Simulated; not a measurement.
Compare A (`C=[CH][AlH][NH2]`) with its isomer B (`C[N]1[CH2][AlH]1`).

Computed with an electronic-structure code on PBE0-D4/def2-TZVP structures; ΔE is electronic, products minus reactants. CCSD(T)/CBS adds triple-zeta CCSD(T) − MP2 to the extrapolated MP2 energy (def2 sets, frozen cores). Functionals use def2-TZVPP. Each species was taken in one conformer, which may not be the lowest.

(1) Which isomer does CCSD(T)/CBS put lower? Give the gap. (Best estimate.)

(2) Give E(B) − E(A) in kcal/mol with CCSD(T)/def2-SVP, B2PLYP, MP2/def2-TZVPP, CCSD/def2-TZVPP, PBE0-D4, r2SCAN-D4, LDA (SPW92). (An estimate is asked.)

(3) Does the order hold for the free energy at 298.15 K (harmonic terms from PBE0-D4)? (An estimate is asked.)

Largest T1 diagnostic: 0.015.

## Answers

(1) The calculation gave: A, by 44.5 kcal/mol.

(2) The calculation gave: CCSD(T)/def2-SVP 40.1, B2PLYP 43.8, MP2/def2-TZVPP 42.2, CCSD/def2-TZVPP 44.8, PBE0-D4 39.1, r2SCAN-D4 41.1, LDA (SPW92) 32.1. None reverses the order clearly.

(3) The calculation gave: Yes: G(B) − G(A) = +47.3 kcal/mol, for one conformer each. Modes under 60 cm⁻¹, often nearly free rotors, make the harmonic entropy too high.

From BLYP to BHLYP (50 % exact exchange), in def2-TZVPP and without D4, E(B) − E(A) moves by +2.3 kcal/mol. In def2-TZVPP, CCSD(T) changes the Hartree–Fock value by −7.7 kcal/mol (the triples alone add −0.9 kcal/mol) and MP2 changes it by −9.4 kcal/mol.

Wall-clock times of runs on species here (10 atoms): CCSD(T)/def2-SVP single point (2 runs), 2.9 to 3.3 s each; r2SCAN-D4/def2-TZVPP single point (2 runs), 5.5 s each; PBE0-D4/def2-TZVP relaxation (2 runs), 29 to 83 s each; PBE0-D4/def2-TZVP vibrational analysis (2 runs), 2.3 to 2.6 min each. They ran on 2 threads of Arm Neoverse V1 or Arm Neoverse V2. The hosts were shared, and the program was a development build.
